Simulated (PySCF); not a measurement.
$^{29}$Si chemical shifts

All values are calculated (PySCF 2.14.0 with density-fitted response routines): GFN2-xTB structure, NMR shieldings at PBE0/pcSseg-1/GIAO. In vacuum, equivalent nuclei averaged, non-relativistic Hamiltonian, a single conformation.

Shieldings were converted by a linear fit to measured shifts: $^{29}$Si (scatter 8.9 ppm rms, 25.8 ppm with the 6 outliers that the fit left out vs TMS, solution or neat liquid). Occasional misses reach two or three times the rms, and more in compound classes unlike the fitted ones.

Question: Give the $^{29}$Si shifts of `COc1occc1[SiH2]O`, `FC(F)(F)CS[SiH2][SiH2][SiH3]`, `N#C[Si@@]([SiH3])(C#C[SiH3])C[SiH3]`, `C[Si](N)(C#N)C#N`, `CC[Si@@H]([SiH3])[SiH2][SiH2]C#N`.

Answer: 
| compound | environment | δ (ppm) |
| --- | --- | --- |
| COc1occc1[SiH2]O | silicon bonded to C, O, 2 H | -32.7 |
| [F:1][C:2]([F:3])([F:4])[CH2:5][S:6][SiH2:7][SiH2:8][SiH3:9] | Si7: silicon bonded to S, Si, 2 H | -36.8 |
| [F:1][C:2]([F:3])([F:4])[CH2:5][S:6][SiH2:7][SiH2:8][SiH3:9] | Si9: silicon bonded to Si, 3 H | -101.8 |
| [F:1][C:2]([F:3])([F:4])[CH2:5][S:6][SiH2:7][SiH2:8][SiH3:9] | Si8: silicon bonded to 2 Si, 2 H | -113.1 |
| [N:1]#[C:2][Si@@:3]([SiH3:4])([C:5]#[C:6][SiH3:7])[CH2:8][SiH3:9] | Si3: silicon bonded to 3 C, Si | -57.2 |
| [N:1]#[C:2][Si@@:3]([SiH3:4])([C:5]#[C:6][SiH3:7])[CH2:8][SiH3:9] | Si9: silicon bonded to C, 3 H | -69.5 |
| [N:1]#[C:2][Si@@:3]([SiH3:4])([C:5]#[C:6][SiH3:7])[CH2:8][SiH3:9] | Si7: silicon bonded to C, 3 H | -87.9 |
| [N:1]#[C:2][Si@@:3]([SiH3:4])([C:5]#[C:6][SiH3:7])[CH2:8][SiH3:9] | Si4: silicon bonded to Si, 3 H | -99.6 |
| C[Si](N)(C#N)C#N | silicon bonded to 3 C, N | -55.3 |
| [CH3:1][CH2:2][Si@@H:3]([SiH3:4])[SiH2:5][SiH2:6][C:7]#[N:8] | Si3: silicon bonded to C, 2 Si, H | -63.3 |
| [CH3:1][CH2:2][Si@@H:3]([SiH3:4])[SiH2:5][SiH2:6][C:7]#[N:8] | Si6: silicon bonded to C, Si, 2 H | -92.7 |
| [CH3:1][CH2:2][Si@@H:3]([SiH3:4])[SiH2:5][SiH2:6][C:7]#[N:8] | Si4: silicon bonded to Si, 3 H | -100.6 |
| [CH3:1][CH2:2][Si@@H:3]([SiH3:4])[SiH2:5][SiH2:6][C:7]#[N:8] | Si5: silicon bonded to 2 Si, 2 H | -113.9 |

Question: Order these by $^{29}$Si shift, lowest first.
A. CCO[Si@H](C)C(C)(C)C
B. C=CC/C=C\[Si@@H](C#N)C=O
C. O=C/C=C(\O[SiH3])OC(F)F
D. C#C[SiH2]OCn1cccc1

Answer: B (-70.7 ppm, silicon bonded to 3 C, H), D (-47.8 ppm, silicon bonded to C, O, 2 H), C (-34.1 ppm, silicon bonded to O, 3 H), A (-5.8 ppm, silicon bonded to 2 C, O, H).

Cost: 9 timed runs behind this (PBE0/pcSseg-1 NMR shielding; inputs of 12 to 27 atoms) needed 18 s to 2.6 min of wall time each (median 87 s), on one thread of various Arm Neoverse and Intel Xeon processors. The hosts were shared with other jobs.
